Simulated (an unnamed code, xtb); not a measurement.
One start, two levels: C2H11NSi2 (intended: SMILES CC[SiH2][SiH2]N), torsions set: C1-C2-Si3-Si4 = -120 deg, C2-Si3-Si4-N5 = 60 deg, H6-C1-C2-Si3 = 180 deg.

```xyz
16

C     -2.1215     0.2236    -0.7718
C     -0.7133     0.7785    -0.9429
Si     0.5703    -0.5840    -0.8438
Si     1.9813    -0.1937     0.8449
N      1.0722    -0.1348     2.3844
H     -2.8711     1.0406    -0.8326
H     -2.2093    -0.2613     0.2231
H     -2.3368    -0.5342    -1.5553
H     -0.6271     1.2845    -1.9275
H     -0.5081     1.5184    -0.1410
H      1.3196    -0.6514    -2.1070
H     -0.1062    -1.8682    -0.6105
H      2.9803    -1.2706     0.9065
H      2.6586     1.0926     0.6247
H      0.5678    -1.0452     2.4721
H      0.3432     0.6053     2.2764
```
Charge 0, spin multiplicity 1.

With GFN2-xTB (xtb 6.7.1) the first stationary point (very flat minimum (lowest mode 16 cm⁻¹; its symmetry is not resolved)) lies 10.4 kcal/mol below the start; the intended bonds are there; point group C1.

Task: What does PBE0/def2-TZVP, restricted in the unnamed code give from the same start?

Result: The same connectivity: the first stationary point (minimum) lies 8.48 kcal/mol below the start; the intended bonds are there; point group C1.
Bond lengths (Å): C1–C2 1.526, C1–H6 1.093, C1–H7 1.093, C1–H8 1.093, C2–Si3 1.889, C2–H9 1.095, C2–H10 1.095, Si3–Si4 2.356, Si3–H11 1.494, Si3–H12 1.496, Si4–N5 1.731, Si4–H13 1.491, Si4–H14 1.491, N5–H15 1.008 (the first ones only); angles (°): C2–C1–H6 111.6, C2–C1–H7 111.6, C2–C1–H8 111.3, H6–C1–H7 107.5, H6–C1–H8 107.5, H7–C1–H8 107.1, C1–C2–Si3 114.1, C1–C2–H9 110.2, C1–C2–H10 110.4, Si3–C2–H9 107.7, Si3–C2–H10 108.1, H9–C2–H10 105.9, C2–Si3–Si4 114.1, C2–Si3–H11 109.5 (the first ones only). PBE0: Another start of this set ends 0.95 kcal/mol lower at this level (same bonds; that end against this one: another conformation, H–N–Si–Si torsions 50/171° against 55/87°; C1). Bonds are judged by distance (1.2 times the sum of covalent radii, 1.32 for bridging hydrogen, 1.5 where pieces are held stiffly; atoms across a flat four-ring of two O, N, S or halogen bridges, and doubly bridged s-block atoms, are not joined).
